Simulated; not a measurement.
All-electron atom: the argon ion Ar2+ in [He] 2s2 2p5 3s2 3p4 4p1 (not the ground configuration).

Method: Dirac Kohn-Sham, PBEsol, spin-unpolarised, spherical densities, finite nucleus; open shells are shared between the two j in proportion to 2j + 1; Fermi nuclear charge, rms radius 3.4274 fm; computed with a radial shooting solver on a logarithmic mesh with Libxc functionals.

Energy parts (eV):
total: -14069.293
kinetic: 14155.949
electron-nucleus: -32840.746
Hartree: 5368.919
exchange-correlation: -753.415

Orbitals (lengths in bohr, moments of r in powers of bohr; <r^-3> diverges for s and p1/2):
orbital	occ.	eigenvalue (eV)	<r>	<r^-3>
1s1/2	2	-3199.612	0.08576	-
2s1/2	2	-361.5610	0.4060	-
2p1/2	1.66667	-299.0888	0.3640	-
2p3/2	3.33333	-296.7186	0.3662	132.3
3s1/2	2	-61.8487	1.242	-
3p1/2	1.33333	-46.0734	1.324	-
3p3/2	2.66667	-45.7909	1.330	15.86
3d3/2	0	-22.6529	1.569	1.264
3d5/2	0	-22.6289	1.571	1.257
4s1/2	0	-16.6435	3.279	-
4p1/2	0.333333	-13.0833	3.711	-
4p3/2	0.666667	-13.0424	3.721	2.302

The highest occupied level is 4p3/2 at -13.042 eV. The configuration is held as typed, so some empty levels lie below it. Summed over all electrons, <r^2> = 28.54 bohr^2, which gives a Langevin (diamagnetic) susceptibility term of -22.6 x 10^-6 cm^3/mol. The electron density at the nucleus is 4352 e/bohr^3. The density falls to 0.001 e/bohr^3 at r = 4.43 bohr.

Timing: the calculation behind this took 0.08 s (wall time) on one thread (processor not recorded).
